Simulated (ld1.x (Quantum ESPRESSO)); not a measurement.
Building the TM semilocal potential for Li (PBE, scalar-relativistic).

Input for ld1.x (Quantum ESPRESSO) 7.5:

```
&input
   title='Li', zed=3., rel=1, dft='PBE', iswitch=3,
   config='[He] 2s0.5 2p0.5 3d-2',
   nld=3, rlderiv=4.55, eminld=-6.0, emaxld=5.0, deld=0.02
 /
 &inputp
   pseudotype=1, tm=.true., lloc=0,
   nlcc=.false.,
   file_pseudopw='Li.pp', file_wfcaegen='ae.wfc', file_wfcncgen='nc.wfc'
 /
3
2P  2  1   0.50   0.00  4.20  4.20  0.0
3D  3  2  -2.00   0.30  3.60  3.60  0.0
1S  1  0   2.00   0.00  0.70  0.70  0.0
 &test
   configts(1)='1s2 2s0.5 2p0.5'
 /
```

Command:

```bash
ld1.x < Li.in > Li.out
```

Output (shortened: banner, matrices, multipoles, cross overlaps and the repeated all-electron block are left out):

```
Program LD1 v.7.5
     --------------------------- All-electron run ----------------------------

     Li
     scalar relativistic calculation

     atomic number is  3.00
     dft =PBE   lsd =0 sic =0 latt =0  beta=0.20 tr2=1.0E-14
     Exchange-correlation= PBE
                           (   1   4   3   4   0   0   0)
     mesh =1017 r(mesh) =  99.62247 a.u. xmin = -7.00 dx = 0.01250
     1 Ry =  13.60569312 eV, c = 137.03599908

     n l     nl                  e(Ry)          e(Ha)          e(eV)
     1 0     1S 1( 2.00)        -3.8680        -1.9340       -52.6267
     2 0     2S 1( 0.50)        -0.2305        -0.1152        -3.1357
     2 1     2P 1( 0.50)        -0.0990        -0.0495        -1.3465

     final scf error:  9.7E-15 reached in  29 iterations

     Etot =     -14.838878 Ry,      -7.419439 Ha,    -201.893223 eV

     Ekin =      14.744641 Ry,       7.372320 Ha,     200.611061 eV
     Encl =     -33.965268 Ry,     -16.982634 Ha,    -462.121012 eV
     Eh   =       7.922304 Ry,       3.961152 Ha,     107.788440 eV
     Exc  =      -3.540555 Ry,      -1.770278 Ha,     -48.171711 eV

     normalization and overlap integrals

     s(1S/1S) =  1.000000  <r> =   0.5813  <r2> =    0.4646  r(max) =   0.3593
     s(2S/2S) =  1.000000  <r> =   3.8886  <r2> =   18.0261  r(max) =   3.1233
     s(2P/2P) =  1.000000  <r> =   4.9589  <r2> =   30.3892  r(max) =   3.8628

     ------------------------ End of All-electron run ------------------------

     --------------------- Generating NC pseudopotential ---------------------

      Generating local pot.: lloc=0, matching radius rcloc =   0.7000

      Wfc   2P  rcut= 4.164  Using Troullier-Martins method

      Wfc   3D  rcut= 3.584  Using Troullier-Martins method

     ------------------- End of pseudopotential generation -------------------

     Computing logarithmic derivative in   4.57294
     Computing logarithmic derivative in   4.57294
     Computing the partial wave expansion
       no projector for channel:   0
     R is outside the sphere for l=    1 j= 0.00
     R is outside the sphere for l=    2 j= 0.00

     ---------------------- Testing the pseudopotential ----------------------

     Li
     scalar relativistic calculation

     atomic number is  3.00   valence charge is  3.00
     dft =PBE   lsd =0 sic =0 latt =0  beta=0.20 tr2=1.0E-14
     mesh =1017 r(mesh) =  99.62247 xmin = -7.00 dx = 0.01250

     n l     nl             e AE (Ry)        e PS (Ry)    De AE-PS (Ry)
     1 0     1S   1( 2.00)       -3.86799       -3.86802        0.00004
     2 0     2S   1( 0.50)       -0.23047       -0.22950       -0.00097
     2 1     2P   1( 0.50)       -0.09896       -0.09896        0.00000

     eps = 4.9E-15  iter = 11

     Etot =     -14.838878 Ry,      -7.419439 Ha,    -201.893223 eV
     Etotps =   -14.740323 Ry,      -7.370161 Ha,    -200.552305 eV

     Ekin =      13.330965 Ry,       6.665482 Ha,     181.377016 eV
     Encl =     -32.411124 Ry,     -16.205562 Ha,    -440.975810 eV
     Ehrt =       7.811396 Ry,       3.905698 Ha,     106.279463 eV
     Ecxc =      -3.471560 Ry,      -1.735780 Ha,     -47.232973 eV

     ---------------------- End of pseudopotential test ----------------------
```

Generation and configuration tests took about 0.62 s on one core of a shared server CPU.
